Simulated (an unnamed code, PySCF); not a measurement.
This PySCF input computes a CAM-B3LYP/def2-TZVPD energy:

```python
from pyscf import gto, scf, dft

mol = gto.M(
    atom='''
    B    -0.46528430    0.13659271   -0.03609799
    C    -1.57128985    1.22660866   -0.27746799
    C    -0.81743948   -1.37355100    0.26455159
    O     0.82865959    0.56030363   -0.09904717
    C     1.93543708   -0.30933492    0.09754199
    H    -2.21023732    0.94194147   -1.12057353
    H    -1.16362192    2.21913980   -0.47191157
    H    -2.24082805    1.28910215    0.58736112
    H    -0.40648384   -1.69338788    1.22833079
    H    -0.37582833   -2.04128369   -0.48322054
    H    -1.89119820   -1.56131090    0.28348428
    H     2.84247699    0.28383801   -0.00678243
    H     1.91572596   -0.75603313    1.09427016
    H     1.94689307   -1.10973485   -0.64584457
    ''',
    basis='def2-tzvpd',
    charge=0,
    spin=0,
    verbose=4,
)

mf = dft.RKS(mol, xc='camb3lyp').density_fit(auxbasis='def2-universal-jkfit')
mf.grids.level = 3
mf.conv_tol = 1e-9
mf.max_cycle = 100
mf.max_memory = 1500
mf.kernel()
if not mf.converged:
    mf = mf.newton()
    mf.kernel(mf.make_rdm1())
mf.analyze()
```

Question: Write an input for the same energy in the unnamed code and say what it gives.

Answer: 
Unnamed-code input:
```yaml
crystal:
  periodic: [false, false, false]
  atoms:
    - {symbol: B, position_ang: [-0.46528430, 0.13659271, -0.03609799]}
    - {symbol: C, position_ang: [-1.57128985, 1.22660866, -0.27746799]}
    - {symbol: C, position_ang: [-0.81743948, -1.37355100, 0.26455159]}
    - {symbol: O, position_ang: [0.82865959, 0.56030363, -0.09904717]}
    - {symbol: C, position_ang: [1.93543708, -0.30933492, 0.09754199]}
    - {symbol: H, position_ang: [-2.21023732, 0.94194147, -1.12057353]}
    - {symbol: H, position_ang: [-1.16362192, 2.21913980, -0.47191157]}
    - {symbol: H, position_ang: [-2.24082805, 1.28910215, 0.58736112]}
    - {symbol: H, position_ang: [-0.40648384, -1.69338788, 1.22833079]}
    - {symbol: H, position_ang: [-0.37582833, -2.04128369, -0.48322054]}
    - {symbol: H, position_ang: [-1.89119820, -1.56131090, 0.28348428]}
    - {symbol: H, position_ang: [2.84247699, 0.28383801, -0.00678243]}
    - {symbol: H, position_ang: [1.91572596, -0.75603313, 1.09427016]}
    - {symbol: H, position_ang: [1.94689307, -1.10973485, -0.64584457]}
basis:
  gaussian:
    orbitals: def2-TZVPD
hamiltonian:
  xc: {name: CAM-B3LYP}
output: {forces: true}
```
It gives -219.83989 Eh, and PySCF -219.84002 Eh, a difference of 0.13 mEh, from the treatment of integrals and grids.
